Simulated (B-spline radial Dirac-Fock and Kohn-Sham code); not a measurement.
The computed values come from an atomic code on a B-spline grid: independent-particle rates on relativistic LDA orbitals of the hole state (multipoles up to L = 3, Coulomb Auger matrix elements, transition energies from Dirac-Fock).

Q: A single inner-shell vacancy in a neutral atom gives this computed emission spectrum. Which element, which hole, and which lines?

```
energy (eV)  relative intensity
    24411.1                 3.0
    27753.2               100.0
    31074.1                 0.9
    32265.5                25.8
    33044.4                 0.3
    33460.6                 6.3
    33703.7                 0.4
```

A: Hassium (Z = 108), hole in L2 (2p1/2). In order of rising energy the lines are Lη (L2-M1), Lβ1 (L2-M4), Lγ5 (L2-N1), Lγ1 (L2-N4), L2-O1, Lγ6 (L2-O4), L2-P4.
